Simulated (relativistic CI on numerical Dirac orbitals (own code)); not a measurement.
# Electric-dipole transitions in Rn⁴¹⁺

Method of calculation: Dirac-Coulomb-Breit CI, orbitals from a KLI potential per configuration, model QED (radiative potential, 1s self-energy scaled to tabulated hydrogen-like ionisation energies), unscaled Slater integrals (own radial code, finite nucleus).

CI space (outside the closed core [Ar] 3d10): 4s2.4p6.4d9, 4s2.4p6.4d8.4f, 4s2.4p5.4d10, 4s.4p6.4d10, 4s2.4p5.4d9.4f, 4s.4p6.4d9.4f, 4s2.4p6.4d8.5s, 4s2.4p6.4d7.4f.5s, 4s2.4p6.4d8.5p, 4s2.4p5.4d9.5s, 4s2.4p6.4d8.5f, 4s2.4p6.4d7.5s.5p, 4p6.4d10.4f, 4s2.4p5.4d9.5d, 4s.4p6.4d9.5s, 4s2.4p6.4d8.6p, 4p6.4d10.5p, 4p6.4d9.4f2, 4p6.4d8.4f3, 4p5.4d10.4f2, 4p5.4d9.4f3, 4p6.4d8.4f2.5s, 4p6.4d10.5s, 4p5.4d10.4f.5s, 4p6.4d9.5s2, 4p6.4d8.4f.5s2, 4p5.4d10.5s2, 4p5.4d9.4f.5s2. Double excitations out of closed p, d and f shells are left out; levels of such configurations are missing from the list, as are those of other unlisted configurations, and high levels can miss mixing partners. These lack a partner that the ground configuration has and come out too high: 4s2.4p6.4d8.5p, 4s2.4p5.4d9.5s, 4s2.4p6.4d8.5f, 4s2.4p5.4d9.5d, 4s2.4p6.4d8.6p.

```
λ vac (nm)                         Lower                         Upper   A (s⁻¹)        gf  Branching (%)
    1.4051        4s2.4p6.4d9 2D_5/2 [1]  4s2.4p5.4d9.5s 2F°_7/2 [297]  4.05e+12  9.59e-01           98.4
    1.6835        4s2.4p6.4d9 2D_5/2 [1]  4s2.4p6.4d8.5p 2F°_7/2 [208]  3.18e+12  1.08e+00           99.1
    2.8581        4s2.4p6.4d9 2D_3/2 [2]     4s2.4p5.4d10 2P°_1/2 [85]  1.02e+13  2.49e+00          100.0
    2.9120  4s2.4p6.4d8.4f 2K°_15/2 [50]  4s2.4p5.4d9.4f 2I_13/2 [197]  4.33e+12  7.70e+00           63.5
    2.9153  4s2.4p6.4d8.4f 2K°_13/2 [37]  4s2.4p5.4d9.4f 2I_11/2 [185]  4.28e+12  6.55e+00           63.4
    3.3680      4s2.4p5.4d10 2P°_3/2 [3]   4s2.4p5.4d9.4f 2D_5/2 [159]  2.69e+12  2.75e+00           27.6
    3.3735      4s2.4p5.4d10 2P°_3/2 [3]   4s2.4p5.4d9.4f 2P_3/2 [158]  2.31e+12  1.58e+00           25.9
    3.4327      4s2.4p5.4d10 2P°_3/2 [9]   4s2.4p5.4d9.4f 2D_5/2 [159]  3.16e+12  3.35e+00           32.4
    3.4384      4s2.4p5.4d10 2P°_3/2 [9]   4s2.4p5.4d9.4f 2P_3/2 [158]  2.83e+12  2.01e+00           31.7
    3.6053        4s2.4p6.4d9 2D_5/2 [1]   4s2.4p6.4d8.4f 2P°_3/2 [76]  7.79e+12  6.07e+00          100.0
    3.6120        4s2.4p6.4d9 2D_5/2 [1]   4s2.4p6.4d8.4f 2F°_7/2 [75]  7.16e+12  1.12e+01          100.0
    3.6183        4s2.4p6.4d9 2D_5/2 [1]   4s2.4p6.4d8.4f 2D°_5/2 [74]  6.76e+11  7.96e-01           99.2
    3.6235        4s2.4p6.4d9 2D_3/2 [2]   4s2.4p6.4d8.4f 2F°_5/2 [84]  7.31e+12  8.63e+00          100.0
    3.6276        4s2.4p6.4d9 2D_5/2 [1]   4s2.4p6.4d8.4f 2D°_5/2 [73]  6.45e+12  7.63e+00          100.0
    3.6732        4s2.4p6.4d9 2D_3/2 [2]   4s2.4p6.4d8.4f 2D°_3/2 [83]  6.76e+12  5.47e+00          100.0
    4.0309        4s2.4p6.4d9 2D_3/2 [2]   4s2.4p6.4d8.4f 2P°_1/2 [80]  1.85e+12  9.01e-01          100.0
    4.4055  4s2.4p6.4d8.4f 2H°_11/2 [20]   4s2.4p5.4d9.4f 2G_9/2 [122]  9.68e+11  2.82e+00           47.4
    4.4197  4s2.4p6.4d8.4f 4I°_15/2 [13]  4s2.4p5.4d9.4f 4H_13/2 [117]  1.86e+12  7.64e+00           79.8
    4.4313   4s2.4p6.4d8.4f 2I°_13/2 [6]  4s2.4p5.4d9.4f 4H_11/2 [108]  1.63e+12  5.76e+00           76.0
    4.4380  4s2.4p6.4d8.4f 4H°_13/2 [18]  4s2.4p5.4d9.4f 4G_11/2 [118]  1.40e+12  4.97e+00           63.8
    4.4404   4s2.4p6.4d8.4f 2H°_9/2 [15]   4s2.4p5.4d9.4f 2G_7/2 [116]  1.05e+12  2.49e+00           54.3
    4.4476  4s2.4p6.4d8.4f 4G°_11/2 [23]   4s2.4p5.4d9.4f 2G_9/2 [126]  1.02e+12  3.02e+00           52.3
    4.4612  4s2.4p6.4d8.4f 4H°_11/2 [10]   4s2.4p5.4d9.4f 2G_9/2 [109]  1.11e+12  3.31e+00           61.6
    4.4625    4s2.4p6.4d8.4f 4F°_7/2 [5]    4s2.4p5.4d9.4f 4F_5/2 [99]  6.79e+11  1.22e+00           47.5
    4.4647    4s2.4p6.4d8.4f 4G°_9/2 [8]   4s2.4p5.4d9.4f 2F_7/2 [106]  8.48e+11  2.03e+00           53.9
    4.5640  4s2.4p6.4d8.4f 2K°_13/2 [37]  4s2.4p5.4d9.4f 2I_11/2 [134]  1.09e+12  4.08e+00           65.5
    4.7006    4s2.4p6.4d8.4f 4G°_9/2 [8]    4s2.4p5.4d9.4f 4G_9/2 [91]  4.66e+11  1.54e+00           62.7
    4.7086  4s2.4p6.4d8.4f 4H°_11/2 [10]   4s2.4p5.4d9.4f 4H_11/2 [93]  4.19e+11  1.67e+00           71.0
    4.7826   4s2.4p6.4d8.4f 2I°_13/2 [6]   4s2.4p5.4d9.4f 2I_13/2 [88]  4.37e+11  2.10e+00           78.8
    4.8297  4s2.4p6.4d8.4f 4I°_15/2 [13]   4s2.4p5.4d9.4f 4I_15/2 [90]  4.24e+11  2.37e+00           78.1
```

Terms are leading LS components. Brackets give the number of a level in order of energy, since labels repeat. The list gives strong lines, with weight on those to low levels, without lines whose two gauges differ by over a factor of 2.5, among the lowest 400 of 6322 levels, so that lines to higher ones, which can be the strongest, are missing. Levels whose partners in the same complex of configurations lie outside the list can be far off, and so can their lines. Rates are taken at the computed energies, electric ones in the length gauge.

At this charge energies of transitions that change n are usually good to better than 1 %, and those within a shell (Δn = 0) to a few per cent.

LS names give the leading component of a level, which can be under half, so a name can repeat, a term be missing and a line seem to break the LS rules.

Time and hardware: the run behind this needed 5.7 s of wall time on one thread of Intel Xeon 6975P-C (Granite Rapids). The host was shared with other jobs, which can slow a run.
